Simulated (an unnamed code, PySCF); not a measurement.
In(F)(vinyl)2 (C4H6FIn), SMILES C=[CH][In]([F])[CH]=C. Atoms are numbered in the order given.

```xyz
12

In    -0.1151     0.0391     0.0000
F     -1.9174    -0.7862     0.0000
C     -0.1924     2.1632     0.0000
C      0.8971     2.9398     0.0000
H     -1.1805     2.6394     0.0000
H      0.8267     4.0353     0.0000
H      1.9160     2.5355     0.0000
C      1.2448    -1.5929     0.0000
C      0.7259    -2.8268     0.0000
H      2.3329    -1.4609     0.0000
H      1.3585    -3.7241     0.0000
H     -0.3576    -2.9923     0.0000
```

Coordinates come from a PBE0-D3(BJ)/def2-SVP optimisation. The def2 effective core potentials stand for the cores of In; spin–orbit coupling is left out. Other conformers were not sampled.

Two levels are set side by side: PBE-D3(BJ)/def2-SVP (unnamed code) and PBE0-D3(BJ)/def2-SVP (unnamed code). Each level has its own optimised geometry; the coordinates shown are those of the second. Frequencies come from the Hessian of PySCF at each geometry. Differences are taken from unrounded values.

```csv
quantity,PBE0-D3(BJ),PBE-D3(BJ),PBE-D3(BJ) minus PBE0-D3(BJ)
mean bond length (Å),1.408,1.420,0.011
bond In1–F2 (Å),1.982,2.004,0.022
bond In1–C3 (Å),2.126,2.144,0.018
bond In1–C8 (Å),2.124,2.143,0.019
bond C3–C4 (Å),1.338,1.347,0.009
bond C8–C9 (Å),1.339,1.348,0.009
bond C3–H5 (Å),1.097,1.105,0.008
bond C4–H6 (Å),1.098,1.106,0.008
bond C4–H7 (Å),1.096,1.104,0.008
bond C8–H10 (Å),1.096,1.104,0.008
bond C9–H11 (Å),1.098,1.106,0.008
bond C9–H12 (Å),1.096,1.104,0.008
highest harmonic wavenumber (cm⁻¹),3228,3133,-95
mean harmonic wavenumber (cm⁻¹),1244,1200,-43
zero-point energy (kcal/mol),53.34,51.48,-1.85
```

Exact exchange shortens and stiffens bonds; PBE has none. Differences between two approximate levels are no errors against the true value.
